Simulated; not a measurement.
`F[Si](F)(F)O[Si](Cl)(Cl)Cl` + `BC` → `CB[Si](F)(F)F` + `O[Si](Cl)(Cl)Cl`  (formal exchange of groups at the Si–O bond)

Isolated molecules relaxed with PBE0-D4/def2-TZVP; ΔE leaves out vibrations. CCSD(T)/CBS adds triple-zeta CCSD(T) − MP2 to the extrapolated MP2 energy (def2 sets, frozen cores). This one scheme is used for every species. One conformer a species, not always the lowest.

```json
{"species": "`F[Si](F)(F)O[Si](Cl)(Cl)Cl`", "MP2/def2-TZVPP energy (Eh)": "-2332.04002"}
{"species": "`BC`", "MP2/def2-TZVPP energy (Eh)": "-65.75548"}
{"species": "`CB[Si](F)(F)F`", "MP2/def2-TZVPP energy (Eh)": "-653.63780"}
{"species": "`O[Si](Cl)(Cl)Cl`", "MP2/def2-TZVPP energy (Eh)": "-1744.10129"}
```

Task: Work out ΔE.

Result: ΔE = (-653.63780) + (-1744.10129) − (-2332.04002) − (-65.75548) = 0.05641 Eh = +35.4 kcal/mol. CCSD(T)/CBS gives +34.0 kcal/mol.

Largest T1 diagnostic among the species: 0.012.

At CCSD(T), def2-SVP lies −2.6 kcal/mol from the extrapolated value and def2-TZVPP +0.3 kcal/mol. Leaving LDA and LC-ωPBE aside and taking each functional with its dispersion term where it has one, the values, not all of them listed here, spread over 10.3 kcal/mol, from PBE-D4 to BHLYP-D4. LDA lies +1.3 kcal/mol from PBE without D4.

Wall times of runs on species here (6 to 10 atoms): LC-wPBE/def2-TZVPP single point, 1.5 s on 2 threads; PBE0-D4/def2-TZVP vibrational analysis (4 runs), 38 s to 2.7 min each on 2 to 4 threads, plus one NVIDIA H100 GPU for one of the runs. The processor wasn't recorded. Some GPUs were shared, so the times are rough. The program was a development build.
